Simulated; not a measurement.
Species: Tl. Configuration: [Hg] 6p1 (the NIST ground configuration). All-electron calculation, non-relativistic Kohn-Sham, PBE, spin-polarised, spherical densities, point nucleus; open shells are filled with parallel spins first (spin-orbit coupling, left out, can overturn this in heavy ions); relativity is left out, which matters for an element this heavy. Program: a radial shooting solver on a logarithmic mesh with Libxc functionals.

Local quantities along the radius. ELF = 1/(1 + alpha^2) is the electron localisation function; alpha = (tau - tau_W)/tau_unif compares the Pauli kinetic energy density with that of the uniform gas (summed over spins); s = |grad rho|/(2 (3 pi^2)^(1/3) rho^(4/3)) is the reduced gradient.

r (bohr)    ELF    alpha       s
0.001371  0.999  0.02625  0.3886
0.001873  0.999  0.02928  0.3990
0.002579  0.999  0.03418  0.4141
0.003524  0.998  0.04205  0.4349
0.004853  0.997  0.05631  0.4652
0.00663   0.993  0.08313  0.5071
0.00913   0.980   0.1427  0.5668
0.01247   0.925   0.2845  0.6388
0.01718   0.700   0.6544  0.6887
0.02365   0.375    1.290  0.5845
0.03232   0.379    1.279  0.3361
0.0445    0.641   0.7480  0.2790
0.0608    0.697   0.6595  0.3916
0.08372   0.442    1.124  0.4255
0.1144    0.445    1.116  0.2386
0.1575    0.690   0.6701  0.3171
0.2152    0.444    1.120  0.4717
0.2963    0.404    1.215  0.1737
0.4049    0.724   0.6175  0.3030
0.5575    0.495    1.011  0.5992
0.7617    0.312    1.485  0.4038
1.049     0.701   0.6529  0.4183
1.433     0.575   0.8590  0.7187
1.973     0.291    1.560  0.9537
2.696     0.339    1.397   1.016
3.713     0.556   0.8942   1.379
5.072     0.393    1.242   2.331
6.985     0.096    3.072   4.514
9.543     0.010    10.12   10.88
13.14     0.000    65.32   38.39

On this mesh the ELF has minima near r = 0.028, 0.097, 0.25, 0.65, 2.3 bohr, which separate the shells, and maxima near 0.052 (0.71), 0.16 (0.69), 0.40 (0.72), 1.0 (0.70), 3.7 (0.56).

Self-consistent cycle (total energy in hartree, residual of the potential): 1: -18962.54834, 5e+00; 2: -18964.86712, 3e+00; 3: -18965.54558, 9e-01; 4: -18965.55785, 2e-01; 5: -18965.55927, 6e-02; 6: -18965.55994, 2e-02; 7: -18965.56003, 4e-04; 8: -18965.56003, 5e-04; 9: -18965.56003, 6e-06; 10: -18965.56003, 6e-06; 11: -18965.56003, 9e-06; 12: -18965.56003, 1e-07; 13: -18965.56003, 5e-08; 14: -18965.56003, 2e-08; 15: -18965.56003, 9e-10.

The run behind this took 0.28 s of wall time on one thread of Arm Neoverse V2. The host was shared with other jobs.
